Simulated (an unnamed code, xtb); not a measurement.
Relative energy of two isomers of C5H6BN

Structure I is `Bc1ccccn1`, a singlet and structure II is `Bc1ccncc1`, a singlet. Both are isolated molecules in the gas phase, relaxed with r2SCAN-D4/def2-SVP; the shapes shown needn't be the lowest conformers.

I (Å):

```xyz
13

C    -0.4390    0.1220    1.5624
C    -0.6415    1.1069    0.5708
C     0.3211    1.3101   -0.4205
C     1.4675    0.5178   -0.3926
C     1.5977   -0.4414    0.6261
B    -1.4960   -0.1235    2.6759
N     0.6881   -0.6421    1.5724
H    -2.5057    0.5425    2.6915
H    -1.3071   -0.9691    3.5122
H    -1.5577    1.7045    0.5905
H     0.1810    2.0685   -1.1969
H     2.2551    0.6326   -1.1433
H     2.4938   -1.0757    0.6658
```

II (Å):

| atom | x (Å) | y (Å) | z (Å) |
| --- | --- | --- | --- |
| C | -0.3231 | 0.1158 | 1.3318 |
| C | -0.6555 | 1.2631 | 0.5802 |
| C | 0.2435 | 1.7524 | -0.3708 |
| C | 1.7605 | 0.0978 | 0.0842 |
| C | 0.9319 | -0.4682 | 1.0563 |
| B | -1.2819 | -0.4698 | 2.3991 |
| N | 1.4295 | 1.1862 | -0.6192 |
| H | -2.3485 | 0.0577 | 2.6081 |
| H | -0.9634 | -1.4543 | 3.0228 |
| H | -1.6134 | 1.7680 | 0.7414 |
| H | -0.0021 | 2.6439 | -0.9625 |
| H | 2.7393 | -0.3459 | -0.1403 |
| H | 1.2550 | -1.3607 | 1.6017 |

Runs give these differences E(II) − E(I): GFN2-xTB −1.55 kcal/mol; HF/STO-3G −1.00 kcal/mol (at GFN2-xTB geometries); r2SCAN-D4/def2-SVP//GFN2-xTB −1.73 kcal/mol.

Q: Estimate E(II) − E(I) at the level CCSD(T)/def2-SVP + ΔMP2/def2-TZVPP.

A: Too close to call at this level: CCSD(T)/def2-SVP + ΔMP2/def2-TZVPP gives E(II) − E(I) = −1.63 kcal/mol.

Level by level:

```csv
level,geometry,E(II) − E(I) (kcal/mol),departure from the last row (kcal/mol),"job, with rough time for the two"
GFN2-xTB,GFN2-xTB,−1.55,+0.08,optimisation
HF/STO-3G,GFN2-xTB,−1.00,+0.63,"single point, 0.4 s"
r2SCAN-D4/def2-SVP//GFN2-xTB,GFN2-xTB,−1.73,−0.10,"single point, 2.8 s"
r2SCAN-D4/def2-SVP,r2SCAN-D4/def2-SVP,−1.66,−0.02,"optimisation, 18 s"
HF/def2-SVP,r2SCAN-D4/def2-SVP,−1.48,+0.15,part of the CCSD(T) run
MP2/def2-SVP,r2SCAN-D4/def2-SVP,−1.63,+0.01,part of the CCSD(T) run
CCSD(T)/def2-SVP,r2SCAN-D4/def2-SVP,−1.57,+0.06,single point
CCSD(T)/def2-SVP + ΔMP2/def2-TZVPP,r2SCAN-D4/def2-SVP,−1.63,,"single point, 36 s"
```

As drawn, both hold the same kinds of bond in the same numbers.

The largest departure from CCSD(T)/def2-SVP + ΔMP2/def2-TZVPP is that of HF/STO-3G, 0.63 kcal/mol. The last row adds to CCSD(T) the change of the MP2 difference between the two basis sets, here −0.06 kcal/mol.

With thermal terms from frequencies at re-optimised GFN2-xTB minima (ideal gas, soft modes damped towards free rotors, one conformer each, 298.15 K, 1 atm): the zero-point term adds +0.11 kcal/mol; ΔH is −1.53 and ΔG −1.13 kcal/mol.

The correlated steps freeze 7 core orbitals. Programs: unnamed code, xtb 6.7.1; the last row on 2 threads of Intel(R) Xeon(R) 6975P-C (Granite Rapids) on a shared host.
